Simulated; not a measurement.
Born–Oppenheimer molecular dynamics of CH6Ge (8 atoms, charge 0, multiplicity 1). It starts at the highest image of a converged band. Of that band: The profile has 2 maxima (images 1, 4) with wells between them (image 3): this band takes more than one step, which may be the mechanism or a detour left from its start path. Neighbouring images differ by up to 2.6 eV, so the band resolves the path poorly. A vibrational analysis at the climbing image gives one clearly imaginary mode, 1051i cm⁻¹: a first-order saddle point.

Method: RKS PBE0-D4/def2-SVP.

```json
{"ensemble": "NVE (velocity Verlet)", "time step": "0.5 fs", "steps asked": "200", "starting velocities drawn for": "300 K", "seed": "2943"}
```

First frame:

```xyz
8
Properties=species:S:1:pos:R:3
Ge -0.276 0.619 1.347
H -0.337 -0.321 -1.019
C 0.614 -0.246 -0.196
H 0.134 -0.728 -1.711
H -1.529 -0.299 1.568
H -0.937 1.880 0.688
H 0.943 -1.274 -0.007
H 1.387 0.369 -0.671
```

(1) What does the run give?

(2) What happens to the structure?

(3) How do temperature and energy run in time?

## Answers

(1) All steps were run.

```yaml
steps_done: 200
time_covered: 100 fs
mean_temperature_over_the_second_half: 1614 K
spread_of_the_potential_energy_over_the_second_half: 19.3 meV per atom
mean_potential_energy_of_the_second_half_above_the_start: -127.4 meV per atom
```

The conserved energy stayed within 0.11 meV per atom of its start (net change -0.028 meV per atom), so the integration is sound. The kinetic energy rose, since the run started high on the potential surface and went downhill. It ends in pieces (CH4Ge + H2), so much of that is their flight and rotation, not heat. A run of 0.1 ps of so small a system gives no equilibrium averages. The orbitals stay closed-shell, which can raise the energy where a bond breaks towards radicals; this wasn't checked here.

(2) Between its relaxed ends the band would form Ge1–C3, H2–H4 and break H2–C3, C3–H4. These pairs go: Ge1–C3 1.98 → 1.85 Å, H2–H4 0.93 → 0.76 Å, H2–C3 1.26 → 9.32 Å, C3–H4 1.66 → 8.74 Å. In the last frame they stand as after the step (other bonds may differ from the relaxed reactants and products). It ends as CH4Ge + H2. Pairs count as bonded within 1.25 times the sum of covalent radii (0.12 Å more for H–H). This is one draw of velocities; another would differ in detail.

(3) 
| time (fs) | T (K) | potential energy less start (eV) | conserved less start (meV/atom) |
| --- | --- | --- | --- |
| 0 | 300 | 0.000 | 0.00 |
| 3 | 225 | 0.059 | 0.06 |
| 6 | 161 | 0.108 | 0.04 |
| 9 | 103 | 0.154 | 0.05 |
| 12 | 81 | 0.170 | 0.07 |
| 15 | 150 | 0.117 | 0.04 |
| 18 | 243 | 0.045 | 0.07 |
| 21 | 454 | -0.119 | 0.06 |
| 24 | 789 | -0.379 | 0.05 |
| 27 | 1191 | -0.691 | 0.01 |
| 30 | 1571 | -0.985 | 0.03 |
| 33 | 1890 | -1.233 | 0.01 |
| 36 | 2020 | -1.334 | 0.00 |
| 39 | 1989 | -1.310 | 0.01 |
| 42 | 1862 | -1.211 | 0.01 |
| 45 | 1706 | -1.090 | 0.07 |
| 48 | 1646 | -1.044 | 0.02 |
| 51 | 1576 | -0.989 | 0.05 |
| 54 | 1592 | -1.002 | 0.01 |
| 57 | 1566 | -0.982 | 0.01 |
| 60 | 1441 | -0.884 | 0.07 |
| 63 | 1402 | -0.855 | 0.01 |
| 66 | 1336 | -0.803 | 0.06 |
| 69 | 1402 | -0.854 | 0.04 |
| 72 | 1581 | -0.993 | 0.05 |
| 75 | 1798 | -1.161 | 0.04 |
| 78 | 1979 | -1.303 | -0.04 |
| 81 | 1888 | -1.232 | -0.02 |
| 84 | 1612 | -1.017 | 0.01 |
| 87 | 1379 | -0.836 | 0.10 |
| 90 | 1445 | -0.888 | 0.06 |
| 93 | 1713 | -1.096 | 0.00 |
| 96 | 1896 | -1.238 | -0.03 |
| 99 | 1851 | -1.203 | -0.02 |

Time of the run: 3.3 min on 2 threads of Arm Neoverse V2 (shared host), peak memory 0.17 GiB.
